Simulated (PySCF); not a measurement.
Molfile (atoms numbered from 1):
```
C2H7BF2Si
     RDKit          3D

 13 12  0  0  0  0  0  0  0  0999 V2000
   -1.7290    0.4896   -0.0549 C   0  0  0  0  0  0  0  0  0  0  0  0
   -0.5385   -0.9372   -0.3161 Si  0  0  0  0  0  4  0  0  0  0  0  0
    1.2058   -0.4421    0.2462 C   0  0  0  0  0  0  0  0  0  0  0  0
    1.6893    0.7807   -0.5655 B   0  0  0  0  0  0  0  0  0  0  0  0
    2.4022    0.6620   -1.6745 F   0  0  0  0  0  0  0  0  0  0  0  0
    1.3588    2.0174   -0.2204 F   0  0  0  0  0  0  0  0  0  0  0  0
   -2.7382    0.2345   -0.4121 H   0  0  0  0  0  0  0  0  0  0  0  0
   -1.7999    0.7474    1.0132 H   0  0  0  0  0  0  0  0  0  0  0  0
   -1.3900    1.3874   -0.5944 H   0  0  0  0  0  0  0  0  0  0  0  0
   -0.9729   -2.1387    0.4617 H   0  0  0  0  0  0  0  0  0  0  0  0
   -0.4900   -1.3117   -1.7641 H   0  0  0  0  0  0  0  0  0  0  0  0
    1.1325   -0.1966    1.3176 H   0  0  0  0  0  0  0  0  0  0  0  0
    1.8698   -1.3090    0.1110 H   0  0  0  0  0  0  0  0  0  0  0  0
  1  2  1  0
  2  3  1  0
  3  4  1  0
  4  5  1  0
  4  6  1  0
  1  7  1  0
  1  8  1  0
  1  9  1  0
  2 10  1  0
  2 11  1  0
  3 12  1  0
  3 13  1  0
M  END
```

Geometry: PBE0-D3(BJ)/def2-SVP; GIAO shifts from PySCF 2.14, gas phase, non-relativistic, averaged over equivalent atoms.

At HF/pcSseg-1 (144 basis functions, 6.2 s wall time on 1 thread of an Arm Neoverse V1, shared host):
```
   atoms  δ (ppm)
      C3     -3.3
      C1     -4.9
     Si2    -34.6
      B4     31.1
   F5/F6    -42.8
 H10/H11     3.97
H7/H8/H9     0.31
 H12/H13     0.20
```

Scale: 13C (σ = 190.85 ppm), 29Si (σ = 393.43 ppm), 1H (σ = 31.69 ppm) against TMS; BF3·OEt2 for 11B (σ = 115.29 ppm); CFCl3 for 19F (σ = 246.35 ppm) (reference shieldings calculated alike).

Question: Estimate the result of repeating the calculation with BHandHLYP/pcSseg-1.

Answer: 
| atoms | δ at BHandHLYP/pcSseg-1 | change |
| --- | --- | --- |
| C3 | -1.9 | +1.4 |
| C1 | -5.5 | -0.6 |
| Si2 | -37.3 | -2.7 |
| B4 | 31.3 | +0.2 |
| F5/F6 | -55.4 | -12.6 |
| H10/H11 | 4.08 | +0.11 |
| H7/H8/H9 | 0.28 | -0.03 |
| H12/H13 | 0.28 | +0.08 |

References, each an isolated molecule treated in the same way: 13C (σref 183.98), 29Si (σref 358.43), 1H (σref 31.44) against TMS; BF3·OEt2 for 11B (σref 104.59); 19F (σref 204.31) against CFCl3.

The largest change is at F5/F6 (fluorine bonded to B). Cost: 144 basis functions, 12 s wall time on 1 thread of an Arm Neoverse V1, shared host.

A carbon bonded to boron is broadened by the quadrupolar boron nucleus and is often missing from a measured spectrum. Unscaled 19F shifts against computed CFCl3 carry errors that often reach 10 to 50 ppm.
